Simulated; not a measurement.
A set of 12 reactions (group exchange), with CCSD(T)/CBS values in kJ/mol:

```
                                                                           reaction      ΔE
           `FC1(F)O[CH]1[AlH2]` + `CB(F)[SiH3]` → `CB(F)[SiH2][AlH2]` + `FC1(F)CO1`   -12.9
              `[SiH3]B(Cl)[SeH]` + `OC(O)(O)Cl` → `OC(O)(O)[SiH3]` + `ClB(Cl)[SeH]`   -97.2
                                      `C=NC#N` + `c1ccncc1` → `N#Cc1ccccn1` + `C=N`   -33.6
`[CH3][Al]([F])[NH][SiH3]` + `C1=CS[SiH2]1` → `C[SiH]1C=CS1` + `[F][AlH][NH][SiH3]`    -2.5
                      `N[SiH2][CH2][GeH3]` + `[SiH3]Cl` → `N[SiH2]C[SiH2]Cl` + GeH₄   -20.4
                              `NB(O)[TeH]` + `N#CC=C=O` → `N#CB(N)O` + `O=C=C[TeH]`   -19.3
 `C[N](C)[In]([Cl])[Cl]` + `CCNC(C)(C)C` → `CC(C)NC(C)(C)C` + `C[NH][In]([Cl])[Cl]`   -32.1
                         `BOC[SiH3]` + `[OH][SbH2]` → `[OH][SbH][CH2][SiH3]` + `BO`  -111.2
                                        `BSBS` + `CB[SiH3]` → `CB([SiH3])BS` + `BS`    51.5
                      `NC(F)[SiH3]` + `C[CH2][GeH3]` → `[SiH3]C[CH2][GeH3]` + `NCF`   -19.1
                `FC(F)(F)CC(F)(F)F` + `FCC(F)F` → `FCC(F)(F)C(F)(F)F` + `CC(F)(F)F`     2.3
                `[SiH3][SiH2][TeH]` + `OP[SiH3]` → `OP[SiH2][SiH3]` + `[SiH3][TeH]`     0.9
```

Calculated with an electronic-structure code (gas phase, PBE0-D4/def2-TZVP geometries, no zero-point term in ΔE). CCSD(T)/CBS is the MP2 limit (def2-TZVPP, def2-QZVPP) plus CCSD(T) − MP2 in def2-TZVPP, frozen cores. This one scheme is used for every species. DFT in def2-TZVPP. B3LYP here is the variant with VWN-RPA as its local correlation; programs differ in this. def2 core potentials past Kr. For Ge, In, Sb, Se, Te outer-core shells are correlated without core-valence functions, which leaves a few kJ/mol of doubt a bond. Scalar relativity is left out up to krypton. One conformer a species, not always the lowest.

Give the mean, mean absolute and largest difference (level minus CCSD(T)/CBS, kJ/mol) for: PBE-D4, PBE0-D4, B3LYP-D4, PBE, PBE0, HF/def2-TZVPP, MP2/def2-TZVPP, SCS-MP2/def2-TZVPP, CCSD/def2-TZVPP, CCSD(T)/def2-TZVPP, HF/def2-QZVPP, MP2/def2-QZVPP, SCS-MP2/def2-QZVPP, HF/CBS(def2). (Estimate.)

The calculation gave: 
| level | mean | mean absolute | largest |
| --- | --- | --- | --- |
| PBE-D4 | 2.2 | 7.6 | 15.5 |
| PBE0-D4 | 1.3 | 6.0 | -13.9 |
| B3LYP-D4 | 2.4 | 4.3 | 15.4 |
| PBE | 3.4 | 8.2 | 18.0 |
| PBE0 | 2.4 | 6.4 | 14.2 |
| HF/def2-TZVPP | 4.0 | 4.8 | 25.7 |
| MP2/def2-TZVPP | -0.8 | 3.5 | -8.2 |
| SCS-MP2/def2-TZVPP | 0.4 | 3.1 | 6.7 |
| CCSD/def2-TZVPP | 0.3 | 1.4 | 8.2 |
| CCSD(T)/def2-TZVPP | 0.2 | 1.2 | 5.5 |
| HF/def2-QZVPP | 3.9 | 5.0 | 26.3 |
| MP2/def2-QZVPP | -1.0 | 3.8 | -11.1 |
| SCS-MP2/def2-QZVPP | 0.2 | 3.0 | 7.6 |
| HF/CBS(def2) | 3.9 | 5.0 | 26.4 |

The largest T1 diagnostic in the set is 0.017, for `N#CC=C=O` (customary mark 0.02).

CCSD(T)/CBS is a level of theory with its own doubt, and the functionals carry their triple-zeta basis error, so these figures describe this set and don't rank the functionals.

Wall-clock times of runs on species here (5 to 25 atoms): PBE-D4/def2-TZVPP single point (48 runs), 0.66 to 7.5 s each on 2 to 6 threads, plus one NVIDIA H100 GPU for 7 of the runs; PBE0-D4/def2-TZVPP single point (48 runs), 0.55 to 7.5 s each on 2 to 6 threads, plus one NVIDIA H100 GPU for 7 of the runs; MP2/def2-QZVPP single point (41 runs), 4.2 to 56 s each on 2 to 6 threads, plus one NVIDIA H100 GPU for 7 of the runs; CCSD(T)/def2-QZVPP single point (7 runs), 11 to 37 s each on 2 threads, plus one NVIDIA H100 GPU for 2 of the runs; CCSD(T)/def2-TZVPP single point (48 runs), 1.5 s to 7.7 min each on 2 to 6 threads, plus one NVIDIA H100 GPU for 8 of the runs; PBE0-D4/def2-TZVP vibrational analysis (36 runs), 8 s to 4.3 min each on 2 to 4 threads, plus one NVIDIA H100 GPU for 4 of the runs. They ran on various AMD EPYC, Arm Neoverse and Intel Xeon processors (where recorded). Some hosts and some GPUs were shared with other jobs. The program was a development build.
